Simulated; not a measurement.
Final energies of [BeCl]+ ([Be+][Cl]) in kcal/mol relative to the state "singlet", each level at its own relaxed geometry (unnamed code in def2-TZVP; correlated levels with the program's default frozen cores; open shells unrestricted; singlets unrestricted at r2SCANh, unrestricted at CAM-B3LYP, restricted at MP2, restricted at CCSD(T)). An optimiser finds the nearest stationary point, so a lower structure may exist.

The multiplicity alone is fixed; the levels may sit in different spatial states of the open shells.

CCSD(T) started from a stationary point reached with r2SCANh/def2-TZVP; MP2 started from a stationary point reached with r2SCANh/def2-TZVP, and so inherits that basin.

The structure taken as zero, at frozen-core CCSD(T)/def2-TZVP:

```xyz
2

Be    -0.4805    -0.5304    -0.4937
Cl     0.4805     0.5304     0.4937
```
Charge +1, spin multiplicity 1.

```csv
state,ends at CCSD(T) as,r2SCANh,CAM-B3LYP,MP2,CCSD(T)
singlet,bonds of the start (C∞v),0.0,0.0,0.0,0.0
triplet,bonds of the start (C∞v),75.4,74.9,76.9,73.8
```

Frozen core orbitals: 5, fewer than the noble-gas cores hold.
